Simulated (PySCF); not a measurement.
# Core-level binding energies of Cu(py)(OtBu)

Compound: Cu(py)(OtBu), C₉H₁₄CuNO (singlet state).
Cartesian coordinates in Å at the PBE0-D3(BJ)/def2-SVP level; atoms count from 1:
```
atom  x, y, z in Å
Cu1    0.3128    0.6255    0.0650
N2     0.4360    0.6229    1.9538
C3     0.0301   -0.4443    2.6617
C4     0.1102   -0.4950    4.0472
C5     0.6310    0.5996    4.7333
C6     1.0514    1.7066    3.9998
C7     0.9372    1.6788    2.6161
H8    -0.3714   -1.2823    2.0873
H9    -0.2333   -1.3862    4.5751
H10    0.7078    0.5902    5.8229
H11    1.4661    2.5893    4.4894
H12    1.2557    2.5272    2.0062
O13    0.2495    0.7330   -1.7201
C14   -0.3012   -0.2410   -2.5354
C15   -1.7810   -0.4613   -2.1921
C16   -0.1825    0.2500   -3.9832
C17    0.4578   -1.5664   -2.3824
H18   -2.2742   -1.1900   -2.8570
H19   -1.8686   -0.8274   -1.1541
H20   -2.3192    0.4969   -2.2564
H21   -0.7108    1.2097   -4.0881
H22   -0.6000   -0.4668   -4.7085
H23    0.8771    0.4234   -4.2251
H24    0.3611   -1.9303   -1.3445
H25    1.5279   -1.4014   -2.5813
H26    0.0889   -2.3547   -3.0597
```

Method used: delta-SCF UKS SCAN, pcX-2 on the ionised atom (unc-x2c-TZVPall on a metal), pcseg-1 elsewhere, spin-free X2C (PySCF 2.14.0). These are vertical core ionisation energies against the vacuum level, from separate self-consistent calculations with and without the core hole.

Task: Give the core binding energies atom by atom.

Result: 
```json
{"atom(s)": "C15/C16/C17", "bonded to": "C and 3 H", "level": "C 1s", "binding energy (eV)": "289.30", "2p1/2 (eV)": "–", "above the level's lowest (eV)": "0.00", "count": "3"}
{"atom(s)": "C14", "bonded to": "O and 3 C", "level": "C 1s", "binding energy (eV)": "290.51", "2p1/2 (eV)": "–", "above the level's lowest (eV)": "+1.21", "count": "1"}
{"atom(s)": "O13", "bonded to": "C and Cu", "level": "O 1s", "binding energy (eV)": "534.80", "2p1/2 (eV)": "–", "above the level's lowest (eV)": "0.00", "count": "1"}
{"atom(s)": "Cu1", "bonded to": "O and N", "level": "Cu 2p3/2", "binding energy (eV)": "937.30", "2p1/2 (eV)": "957.95", "above the level's lowest (eV)": "0.00", "count": "1"}
```

The listed C 1s values span 1.21 eV, from C15/C16/C17 (bonded to C and 3 H) to C14 (bonded to O and 3 C).

Task: Express the binding energy of C 1s of C14 in atomic units and per mole.

Result: 290.51 eV = 10.6760 Eh = 28030 kJ/mol.

Task: Which photon energy gives electrons from C 1s of C14 a kinetic energy of 20 eV, and what is their de Broglie wavelength?

Result: hν = 290.51 + 20 = 310.51 eV, recoil neglected; λ = 12.264 Å/√(E/eV) = 2.74 Å.

One atom of each set of topologically equivalent atoms was ionised and stands for the set; in this conformer not all members are related by symmetry, and their own values weren't computed. The list is incomplete; no value stands for C 1s of C3, C4, C5, C6, C7 (hole states with ⟨S²⟩ of 1 or more are left out). The 2p values add to the ΔSCF energy of one spin-free hole a correction within the shell (spin–orbit coupling, ligand field). 2p1/2 minus 2p3/2 (ligand field included): Cu 20.65 eV. Satellites of the metal's 2p lines aren't described. No level of nitrogen is listed. Geometry: PBE0-D3(BJ)/def2-SVP; no solvent, vibrations or thermal averaging. Metal 2p energies of this one-determinant scheme are less reliable than its 1s energies.

Hardware: 2 threads of an AMD EPYC 9R45, shared host with 96 logical CPUs at a one-minute load of 22. Cost: 2.3 min wall, 6.0 min CPU, 1.8 GiB resident at most.
